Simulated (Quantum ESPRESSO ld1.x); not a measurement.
Pu III, 92 electrons, occupied as [Xe] 4f14 5d10 5f6 6s1.75 6p6 6f0.25 (fractional occupations, a model configuration).

Calculated with ld1.x of Quantum ESPRESSO 7.5: scalar-relativistic Kohn-Sham, LDA (Slater exchange, Perdew-Wang correlation), spin-polarised, spherical densities, point nucleus; open shells are filled with parallel spins first.

Energy parts (eV):
total: -804243.5
kinetic: 956029.4
electron-nucleus: -2044530.4
Hartree: 297215.8
exchange-correlation: -12958.3

Orbitals (lengths in bohr, moments of r in powers of bohr; r(90%) holds 90 % of the orbital's charge):
| orbital | occ. | eigenvalue (eV) | r(90%) | <r^2> | <1/r> | <r> |
|---|---|---|---|---|---|---|
| 1s up | 1 | -122335 | 0.0245 | 0.0002458 | 128.0 | 0.01321 |
| 1s down | 1 | -122335 | 0.0245 | 0.0002458 | 128.0 | 0.01321 |
| 2s up | 1 | -23074.6 | 0.0867 | 0.003664 | 30.15 | 0.05545 |
| 2s down | 1 | -23074.6 | 0.0867 | 0.003664 | 30.15 | 0.05545 |
| 2p up | 3 | -19015.0 | 0.0851 | 0.003318 | 24.82 | 0.05201 |
| 2p down | 3 | -19015.0 | 0.0851 | 0.003318 | 24.82 | 0.05201 |
| 3s up | 1 | -5876.10 | 0.210 | 0.02348 | 11.08 | 0.1431 |
| 3s down | 1 | -5875.52 | 0.210 | 0.02348 | 11.08 | 0.1431 |
| 3p up | 3 | -4756.10 | 0.221 | 0.02542 | 9.593 | 0.1480 |
| 3p down | 3 | -4755.50 | 0.221 | 0.02542 | 9.594 | 0.1479 |
| 3d up | 5 | -3819.63 | 0.208 | 0.02120 | 8.880 | 0.1347 |
| 3d down | 5 | -3819.14 | 0.208 | 0.02119 | 8.881 | 0.1347 |
| 4s up | 1 | -1525.30 | 0.442 | 0.1079 | 4.844 | 0.3093 |
| 4s down | 1 | -1524.86 | 0.442 | 0.1079 | 4.844 | 0.3093 |
| 4p up | 3 | -1159.97 | 0.482 | 0.1269 | 4.231 | 0.3343 |
| 4p down | 3 | -1159.56 | 0.482 | 0.1268 | 4.231 | 0.3343 |
| 4d up | 5 | -804.750 | 0.512 | 0.1380 | 3.823 | 0.3464 |
| 4d down | 5 | -804.298 | 0.512 | 0.1379 | 3.823 | 0.3464 |
| 4f up | 7 | -432.030 | 0.526 | 0.1355 | 3.483 | 0.3406 |
| 4f down | 7 | -431.403 | 0.526 | 0.1354 | 3.483 | 0.3404 |
| 5s up | 1 | -353.402 | 0.902 | 0.4567 | 2.202 | 0.6392 |
| 5s down | 1 | -351.420 | 0.900 | 0.4548 | 2.208 | 0.6379 |
| 5p up | 3 | -239.146 | 1.03 | 0.5847 | 1.890 | 0.7218 |
| 5p down | 3 | -236.621 | 1.02 | 0.5816 | 1.896 | 0.7198 |
| 5d up | 5 | -122.474 | 1.23 | 0.8111 | 1.570 | 0.8451 |
| 5d down | 5 | -119.403 | 1.23 | 0.8063 | 1.577 | 0.8423 |
| 5f up | 6 | -18.5601 | 2.18 | 2.226 | 0.9940 | 1.346 |
| 5f down | 0 | -15.4498 | 2.32 | 2.463 | 0.9702 | 1.401 |
| 6s up | 1 | -65.9369 | 2.00 | 2.211 | 0.9383 | 1.407 |
| 6s down | 0.75 | -62.7144 | 2.02 | 2.251 | 0.9295 | 1.419 |
| 6p up | 3 | -38.7258 | 2.51 | 3.404 | 0.7416 | 1.741 |
| 6p down | 3 | -36.2238 | 2.56 | 3.535 | 0.7263 | 1.773 |
| 6f up | 0.25 | -5.1009 | 9.87 | 51.93 | 0.1764 | 6.818 |
| 6f down | 0 | -4.8050 | 10.3 | 56.60 | 0.1709 | 7.117 |

The highest occupied level is 6f up at -5.101 eV. The configuration is held as typed, so some empty levels lie below it. Summed over all electrons, <r^2> = 68.25 bohr^2, which gives a Langevin (diamagnetic) susceptibility term of -54.1 x 10^-6 cm^3/mol.

Timing: the run behind this took 1 s of wall time on one thread (processor not recorded).
